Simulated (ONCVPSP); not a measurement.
**Ac, ONCV: configuration errors across variants**

- Element: Ac (Z = 89)
- Generator: ONCVPSP 4.0.1
- Type: optimised norm-conserving Vanderbilt (ONCV)
- Functional: revPBE
- Relativity: scalar-relativistic
- Frozen core: [Xe] 4f14 5d10
- Valence charge: 11
- Reference configuration: 6s2 6p6 6d1 7s2
- Partial waves: 6s+7s: rc 2.20 bohr, ncon 4, nbas 8, qcut 4.3 1/bohr, 2 projectors; 6p: rc 2.45 bohr, ncon 4, nbas 7, qcut 5.7 1/bohr, 3 projectors, debl 1.3 Ha; 6d: rc 3.05 bohr, ncon 4, nbas 7, qcut 3.6 1/bohr, 2 projectors, debl 3.1 Ha; f scattering state at 0.47 Ha: rc 2.85 bohr, ncon 4, nbas 9, qcut 3.6 1/bohr, 2 projectors, debl 1.6 Ha
- Local potential: polynomial inside 1.60 bohr (lpopt 5, dvloc0 1 Ha)
- Core correction: polynomial model core, fcfact 0.2

In the f channel the program set the typed energies aside and used 0.002, 1.602 Ha.

All-electron excitation energies from the reference (eV): (1) 6s2 6p6 6d1 7s1 6.191; (2) 6s2 6p6 6d1 7s0 17.317; (3) 6s2 6p6 6d1.5 7s1.5 0.854.

1 further variants failed, have other tests or another functional or relativity, and are left out.

Errors AE − PS in meV (a dash: test not solved or not reliable):

| change | (1) | (2) | (3) | bound ghosts | GHOST(+) flags above zero |
| --- | --- | --- | --- | --- | --- |
| base | -2.8 | -10 | -3.1 | none | s, p, d |
| core correction Teter function, parameters optimised by the program | -2.6 | -8.8 | -3.0 | none | s, p, d |
| p: rc 3.26 | -2.5 | -8.1 | -3.1 | none | s, p, d |
| s: qcut 3.6; p: qcut 4.7; d: qcut 3; f: qcut 3 | -3.1 | -13 | -3.4 | none | s, p, d |
| f: rc 2.2, qcut 4.7 | -2.8 | -10 | -3.1 | none | s, p, d |
| local potential polynomial inside 1.60 bohr (lpopt 5, dvloc0 0.5 Ha) | -2.7 | -10 | -3.1 | none | s, p, d |

Q: Give the same row for: d: qcut 2.8.

A: -2.8, -10, -3.0; bound ghosts: none; GHOST(+) flags above zero: s, p, d.

Time and hardware: 7 timed runs behind this took 5.3 to 8.7 s of wall time each (median 5.8 s), on one thread (processor not recorded).
